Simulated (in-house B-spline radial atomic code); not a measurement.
Checks on a self-consistent run for Po²⁰⁺, [Kr] 4d10 4f14 5s2 (5p1/2)2. Level of theory: Dirac-Hartree-Fock, average of the jj configuration, Fermi nucleus of rms radius 5.5628 fm; calculated with an all-electron radial atomic-structure program (B-spline basis).

```tsv
orbital	q	ε (Eh)	<1/r>	<r²>	small-component weight
1s1/2	2	-3462.24157	105.13	0.000335608	0.10328
2s1/2	2	-644.65977	26.1265	0.00501308	0.023958
2p1/2	2	-619.29703	26.0348	0.00352433	0.024015
2p3/2	4	-528.82559	20.5153	0.00469818	0.020987
3s1/2	2	-171.88482	9.5907	0.0323453	0.008126
3p1/2	2	-160.49121	9.48877	0.0293884	0.0080599
3p3/2	4	-139.85435	8.04512	0.0356234	0.0071864
3d3/2	4	-121.47522	7.9275	0.0271464	0.0070438
3d5/2	6	-117.15011	7.6114	0.0288298	0.0068116
4s1/2	2	-54.01427	4.07699	0.153211	0.0028185
4p1/2	2	-49.01156	3.97053	0.154685	0.0027274
4p3/2	4	-43.72446	3.4889	0.183198	0.0024138
4d3/2	4	-35.58271	3.30312	0.186929	0.0022177
4d5/2	6	-34.56839	3.19652	0.195971	0.0021371
4f5/2	6	-23.91726	2.90422	0.19791	0.0018044
4f7/2	8	-23.66950	2.86594	0.202205	0.0017731
5s1/2	2	-21.93380	1.86382	0.630451	0.00093768
5p1/2	2	-20.05083	1.77803	0.677784	0.0008757
```

Electron-electron repulsion V_ee = 6955.7245 hartree.

Question: What total energy follows from the eigenvalues?

Answer: The eigenvalues count the repulsion twice, so E = Σqε - V_ee = -15128.190 - 6955.724 = -22083.914 hartree; the run printed -22083.914.

Question: Does the Dirac virial theorem hold?

Answer: For a point nucleus E = -2c²Σq·w, with w the small-component weight. Here Σq·w = 0.58769 and c = 137.0360, so the ratio E/(-2c²Σq·w) is 1.000520; the finite nucleus accounts for the departure from 1.

Question: What diamagnetic shielding (Lamb formula) and susceptibility (Langevin formula) do the radii give?

Answer: σ = (α²/3)Σq<1/r> = 654.44/(3·137.036²) = 11617 ppm, and χ = -0.79199×10⁻⁶·Σq<r²> = -7.348×10⁻⁶ cm³/mol with Σq<r²> = 9.2778 bohr². Both are non-relativistic formulas without the paramagnetism of open shells; for so heavy an element the full relativistic shielding is larger by tens of per cent.

Run time: the calculation behind this took 0.75 s of wall time on one thread (processor not recorded).
